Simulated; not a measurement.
`CC(F)[BH][AlH2]` + `C#CN` → `C#CNC` + `FC[BH][AlH2]` at 400 K and 1 bar (substitution at a C–C bond).

Isolated molecules relaxed with PBE0-D4/def2-TZVP; ΔE leaves out vibrations. CBS: MP2 limit from def2 TZ/QZ plus the TZ coupled-cluster correction, frozen cores. This one scheme is used for every species. One conformer a species, not always the lowest. Close contacts that the SMILES don't draw, and that count in the energies: Al···F 2.07 Å in `CC(F)[BH][AlH2]`; Al···F 2.14 Å in `FC[BH][AlH2]`.

```csv
species,CCSD(T)/CBS energy (Eh),H − E (kJ/mol),S (J/(mol·K))
`CC(F)[BH][AlH2]`,-446.86890,252.6,381.5
`C#CN`,-132.52893,136.4,272.8
`C#CNC`,-171.77864,216.9,315.9
`FC[BH][AlH2]`,-407.60180,172.1,342.5
```

H − E and S are ideal-gas, rigid-rotor, harmonic terms from PBE0-D4/def2-TZVP, for one conformer and one mirror image of each species. 1 Eh = 2625.50 kJ/mol, R = 8.31446 J/(mol·K).

Q: By hand: ΔE, ΔH, ΔS and ΔG.

A: ΔE = (-171.77864) + (-407.60180) − (-446.86890) − (-132.52893) = 0.01739 Eh = 45.7 kJ/mol. Δ(H − E) = 216.9 + 172.1 − 252.6 − 136.4 = 0.0, so ΔH = 45.7 kJ/mol. ΔS = 315.9 + 342.5 − 381.5 − 272.8 = 4.1 J/(mol·K). ΔG = 45.7 − 400 × (4.1)/1000 = 44.1 kJ/mol.

Q: By hand: the equilibrium constant, and the temperature at which ΔG would vanish if ΔH and ΔS stayed fixed.

A: log₁₀ K = −ΔG/(RT ln 10) = -5.8. ΔG = 0 at ΔH/ΔS = 11146 K, far beyond where these terms or the molecules hold.

The number of gas molecules stays the same, so ΔS is small and ΔH decides. A doubt of 5 kJ/mol in ΔE shifts log₁₀ K by 0.7 here. Other conformers and mirror images would add mixing entropy, several J/(mol·K) or more a flexible species. These are equilibria of isolated gas molecules and say nothing of rates. Largest T1 diagnostic: 0.013 (customary marks: 0.02 for closed shells, 0.045 for open ones).

Wall times of runs on species here (6 to 12 atoms): PBE0-D4/def2-TZVP relaxation (4 runs), 4.1 to 31 s each; PBE0-D4/def2-TZVP vibrational analysis (4 runs), 15 s to 3.3 min each. They ran on 2 to 4 threads of AMD EPYC 7B13 or AMD EPYC 7R13 (where recorded). Some hosts were shared, so the times are rough. The program was a development build.
